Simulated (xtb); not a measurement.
Someone meant to run GFN2-xTB with ALPB(water) run with xtb on ammonia (H3N), singlet, at a GFN2-xTB geometry.

Input for xtb:
```
$ xtb mol.xyz --gfn 2 --chrg 0 --uhf 0 --alpb water --json

# file mol.xyz
4

N    -0.00088861    0.00220129
H     0.01587655    0.93846578   -0.27548989
H     0.81249024   -0.48875726   -0.24050098
H    -0.82214652   -0.46511757   -0.25417613
```

The log (banner, timings and long lists left out):

```
########################################################################
[ERROR] Program stopped due to fatal error
-2- reading geometry input 'mol.xyz' failed
-1- Error: Could not parse coordinates from xyz file
 --> mol.xyz:3:31
  |
3 | N    -0.00088861    0.00220129
  |                               ^ expected real value
  |
########################################################################
```

**Question.** What went wrong, and how is it mended?

**Answer.** The z coordinate of atom 1 was lost. The program stops before any SCF cycle: `-1- Error: Could not parse coordinates from xyz file`. Mend: give three coordinates.
```diff
-N    -0.00088861    0.00220129
+N     -0.00088861     0.00220129     0.11002386
```
The mended run converges to -4.43261 Eh.
